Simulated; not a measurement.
A set of 12 reactions (bond dissociation), with CCSD(T)/CBS values in kJ/mol:

```tsv
reaction	ΔE
`C[O][InH][O]C` → H• + `C[O][In][O]C`•	311.1
`CC(O)(F)F` → `C[C](F)F`• + `[OH]`•	486.6
`C=C[Si](N)(O)F` → `[OH]`• + `C=C[Si](N)F`•	589.4
`[F][Al]([Br])[Br]` → `[F][Al][Br]`• + Br•	445.6
`[SiH3]I` → I• + `[SiH3]`•	354.1
`FCI` → `[CH2]F`• + I•	272.8
`C[O][InH][O]C` → `C[O][InH]`• + `C[O]`•	347.4
`CBOC(C)=O` → `C[C]=O`• + `CB[O]`•	390.8
`FC(F)OC(F)F` → `F[CH]F`• + `[O]C(F)F`•	446.6
`[OH][Ge]([OH])([F])[Cl]` → Cl• + `[OH][Ge]([OH])[F]`•	428.1
`C#C[SiH](Cl)Cl` → H• + `C#C[Si](Cl)Cl`•	411.4
`FC(F)OC(F)F` → `F[C](F)OC(F)F`• + H•	473.1
```

Gas-phase electronic energies from the program, PBE0-D4/def2-TZVP geometries. CCSD(T)/CBS is the MP2 limit (def2-TZVPP, def2-QZVPP) plus CCSD(T) − MP2 in def2-TZVPP, frozen cores. This one scheme is used for every species, atoms too. Functionals use def2-TZVPP. B3LYP here is the variant with VWN-RPA as its local correlation; programs differ in this. Open shells (•) are unrestricted, without spin–orbit coupling. Spin–orbit coupling would lower the free atoms: a little for Cl; clearly for Br; strongly for I. Elements past krypton have def2 core potentials. For Br, Ge, I, In outer-core shells are correlated without core-valence functions, so the limit isn't a true one: a few kJ/mol of doubt a bond, and 10 to 20 or more in all where bonds break to atoms. Scalar relativity is left out up to krypton. Each species was taken in one conformer, which may not be the lowest.

(1) Give the mean, mean absolute and largest difference (level minus CCSD(T)/CBS, kJ/mol) for: r2SCAN-D4, PBE0-D4, B3LYP-D4, ωB97X-V, B2PLYP, r2SCAN, PBE0, HF/def2-TZVPP, MP2/def2-TZVPP, CCSD/def2-TZVPP, HF/def2-QZVPP, SCS-MP2/def2-QZVPP, HF/CBS(def2), CCSD/CBS(def2). (An estimate is asked.)

The largest T1 diagnostic in the set is 0.032, for `CB[O]`• (customary mark 0.045).

CCSD(T)/CBS is a level of theory with its own doubt, and the functionals carry their triple-zeta basis error, so these figures describe this set and don't rank the functionals.

Results:

(1) Computed: 
```csv
level,mean,mean absolute,largest
r2SCAN-D4,-30.9,30.9,-49.2
PBE0-D4,-24.9,24.9,-44.5
B3LYP-D4,-31.4,31.4,-50.3
ωB97X-V,-11.0,11.0,-20.6
B2PLYP,-23.7,23.7,-33.2
r2SCAN,-32.2,32.2,-51.2
PBE0,-29.0,29.0,-50.1
HF/def2-TZVPP,-125.6,125.6,-163.9
MP2/def2-TZVPP,7.8,15.1,39.9
CCSD/def2-TZVPP,-21.0,21.0,-33.9
HF/def2-QZVPP,-125.9,125.9,-165.1
SCS-MP2/def2-QZVPP,10.0,10.5,33.1
HF/CBS(def2),-125.9,125.9,-165.3
CCSD/CBS(def2),-7.7,7.9,-15.0
```

Wall-clock times of runs on species here (2 to 13 atoms): PBE0-D4/def2-TZVPP single point (26 runs), 0.41 to 9 s each on 2 to 4 threads, plus one NVIDIA H100 GPU for one of the runs; wB97X-V/def2-TZVPP single point (26 runs), 0.86 to 20 s each on 2 to 4 threads, plus one NVIDIA H100 GPU for one of the runs; CCSD(T)/def2-QZVPP single point (5 runs), 2.7 to 32 s each on 2 threads, plus one NVIDIA H100 GPU for 2 of the runs; PBE0-D4/def2-TZVP vibrational analysis (24 runs), 2.7 s to 4.8 min each on 2 to 4 threads, plus one NVIDIA H100 GPU for one of the runs. They ran on various AMD EPYC, Arm Neoverse and Intel Xeon processors (where recorded). Some hosts and some GPUs were shared with other jobs. The program was a development build.
